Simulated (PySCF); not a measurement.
Compound: C11H12.
SMILES: `C=CC#C/C=C/C#CC(C)C`

Computed with PBE0/pcSseg-1 in PySCF (dipole) on a GFN2-xTB geometry, gas phase.

Take the most abundant isotopes and a rigid rotor. 

(1) Give the principal moments of inertia and the rotational constants in MHz.

(2) What kind of rotor is it?

(3) What does the inertial defect say?

(4) Give the coordinates in the principal-axis frame, origin at the centre of mass.

(5) Where do the levels up to J = 2 lie, in cm⁻¹?

(6) Which types of transition are allowed, and where do some lines up to J = 4 fall?

(7) Estimate the classical rotational partition function at 25 K, 100 K and 500 K.

Answers

(1) Ia = 102.59, Ib = 1900.97, Ic = 1970.81 u·Å²; 505379 MHz·u·Å²/I gives A = 4926, B = 265.9, C = 256.4 MHz.

(2) A near-prolate asymmetric top. Ray's parameter κ = (2B − A − C)/(A − C) = -0.996; −1 is the prolate and +1 the oblate limit.

(3) Not planar: Δ = Ic − Ia − Ib = -32.74 u·Å². For a rigid frame Δ = −2 Σ m c², so Σ m c² = 16.37 u·Å² lies off the ab plane: 6.84 from hydrogen and 9.53 from heavier atoms. The atom farthest from that plane is 1.58 Å away.

(4) The sense of each axis is arbitrary; atoms in the order of the calculation.
```csv
atom,mass (u),a (Å),b (Å),c (Å)
C1,12.000,5.607,0.844,-0.053
C2,12.000,4.942,-0.302,-0.188
C3,12.000,3.545,-0.402,-0.092
C4,12.000,2.341,-0.499,-0.024
C5,12.000,0.948,-0.609,0.035
C6,12.000,0.140,0.435,0.291
C7,12.000,-1.258,0.319,0.318
C8,12.000,-2.458,0.209,0.333
C9,12.000,-3.902,0.074,0.312
C10,12.000,-4.289,-1.314,-0.207
C11,12.000,-4.516,1.177,-0.555
H12,1.008,5.096,1.771,0.147
H13,1.008,6.679,0.887,-0.139
H14,1.008,5.466,-1.230,-0.388
H15,1.008,0.530,-1.592,-0.150
H16,1.008,0.552,1.418,0.479
H17,1.008,-4.271,0.185,1.341
H18,1.008,-3.952,-1.438,-1.234
H19,1.008,-3.832,-2.092,0.402
H20,1.008,-5.370,-1.438,-0.178
H21,1.008,-4.161,1.089,-1.580
H22,1.008,-5.601,1.096,-0.553
H23,1.008,-4.239,2.159,-0.179
```

(5) Above 0(0,0):
J = 1: 1(0,1) 0.0174, 1(1,1) 0.1729, 1(1,0) 0.1732
J = 2: 2(0,2) 0.0523, 2(1,2) 0.2074, 2(1,1) 0.2084, 2(2,1) 0.6747, 2(2,0) 0.6747
The levels of one J sum to (2J + 1)J(J + 1)(A + B + C)/3.

(6) The dipole components are |μa| = 0.87 D, |μb| = 0.11 D, |μc| = 0.12 D. The squared components, which scale the intensities, stand as 1.00 : 0.02 : 0.02 (a : b : c). Some lines, for components of 0.1 D or more:

| type | branch | J(Ka,Kc) | MHz | lower level (cm⁻¹) |
| --- | --- | --- | --- | --- |
| c | Q | 1(1,1) ← 1(0,1) | 4660 | 0.017 |
| b | Q | 1(1,0) ← 1(0,1) | 4670 | 0.017 |
| b | R | 1(1,1) ← 0(0,0) | 5183 | 0.000 |
| c | R | 2(1,1) ← 1(0,1) | 5724 | 0.017 |
| b | Q | 2(2,0) ← 2(1,1) | 13981 | 0.208 |
| b | Q | 4(2,3) ← 4(1,4) | 14043 | 0.328 |
| c | R | 3(2,1) ← 2(1,1) | 15548 | 0.208 |
| c | R | 3(2,2) ← 2(1,2) | 15577 | 0.207 |
| b | R | 4(2,3) ← 3(1,2) | 16056 | 0.261 |
| c | Q | 3(3,1) ← 3(2,1) | 23326 | 0.727 |
| c | R | 3(3,0) ← 2(2,0) | 24893 | 0.675 |
| b | R | 4(3,1) ← 3(2,2) | 25415 | 0.727 |
| c | Q | 4(4,1) ← 4(3,1) | 32656 | 1.575 |

(7) Point group C1, symmetry number σ = 1; q = (√π/σ)·√((kT/h)³/(ABC)), k/h = 20836.6 MHz/K: 36400 at 25 K, 291000 at 100 K, 3250000 at 500 K.

No GFN2-xTB frequencies stand behind this structure, so it isn't proved a minimum. Constants of a rigid frame at the computed geometry: no zero-point averaging, no centrifugal distortion. A rigid rotor knows nothing of internal rotation, which can split or shift real lines.

On Arm Neoverse V2, one thread, shared host, this took 55 s of wall time. This is the PBE0/pcSseg-1 job that gave the dipole, with the shieldings it also computed.
